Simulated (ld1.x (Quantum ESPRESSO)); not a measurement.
What one change does to a pseudopotential (Po (Z = 84), TM)

```
Element                 : polonium
Generator               : ld1.x (Quantum ESPRESSO) 7.5
Type                    : norm-conserving Troullier–Martins (Kleinman–Bylander form)
Functional              : PBEsol
Relativity              : fully relativistic
Frozen core             : [Xe] 4f14 5d10
Valence charge          : 6
Reference configuration : 6s2 6p3 (charge +1)
Partial waves           : 6s (bound): rc 1.70 bohr; 6p (bound): rc 1.75 bohr; 6d channel at 0.35 Ry: rc 1.65 bohr
Local potential         : all-electron potential smoothed inside 1.60 bohr (lloc = -1)
Core correction         : a·sin(br)/r model core inside 1.40 bohr
```

Open shells are filled in proportion to 2j + 1 (rel_dist='average').

Change: local potential all-electron potential smoothed inside 1.24 bohr (lloc = -1).

Cutoffs: the cutoffs (Ry, on a coarse ladder) from which the occupation-weighted sum of valence levels, in a spherical-Bessel basis at the reference potential, stays within 10 and 1 mRy of its value at 400 Ry; they do not see the model core or the augmentation charge, which bear on the density cutoff. Errors are all-electron minus pseudo energies relative to the spin-unpolarised reference configuration.

**Question.** What does the change do?

**Answer.** The potential gets neither clearly harder nor softer (40 Ry and 90 Ry → 40 Ry and 90 Ry); both files keep a bound ghost (d, p, s); of the 7 tests that both files solve, the error grows in 0 and shrinks in 4 by more than 15 % and 0.3 meV (median size 29.2 → 17.7 meV); the range in which the s phases agree narrows (upper end 4.2 → 1.0); the range in which the p1/2 phases agree widens (upper end -0.8 → 4.6).

```csv
quantity,base,changed
"cutoff, loose",40 Ry,40 Ry
"cutoff, tight",90 Ry,90 Ry
bound ghosts,"s, d3/2, d5/2, p3/2, p1/2","s, d3/2, p1/2, d5/2, p3/2"
"error for 6s2 6p4, meV [ΔE -9.43 eV]",-31,-6.3
"error for 6s2 6p2, meV [ΔE 17.25 eV]",-29,-18
"error for 6s2 6p1, meV [ΔE 43.06 eV]",-121,-106
"error for 6s0 6p6, meV [ΔE 13.29 eV]",-54,-52
"error for 6s1 6p5, meV [ΔE 1.78 eV]",-9.1,-8.7
"error for 6s1 6p4, meV [ΔE 11.90 eV]",-28,-21
"error for 6s2 6p3.5, meV [ΔE -5.64 eV]",-7.6,-2.2
s: phases at 1.89 bohr within 0.05 rad from the reference energy up to (Ry; the scan ends near 5),4.2,1.0
p1/2: phases at 1.89 bohr within 0.05 rad from the reference energy up to (Ry; the scan ends near 5),-0.8,4.6
p3/2: phases at 1.89 bohr within 0.05 rad from the reference energy up to (Ry; the scan ends near 5),-0.2,0.6
d3/2: phases at 1.89 bohr within 0.05 rad from the reference energy up to (Ry; the scan ends near 5),0.9,1.8
d5/2: phases at 1.89 bohr within 0.05 rad from the reference energy up to (Ry; the scan ends near 5),0.9,2.2
```

 A true bound ghost makes a file unfit for plane-wave use even where its test errors are small: the radial tests pick states by their node count and pass the ghost by.

The phases are scanned on a grid, which can step over a narrow ghost, so a range of agreement may be shorter than given.

Two timed runs behind this needed 2.1 s of wall time each, on one thread (processor not recorded).
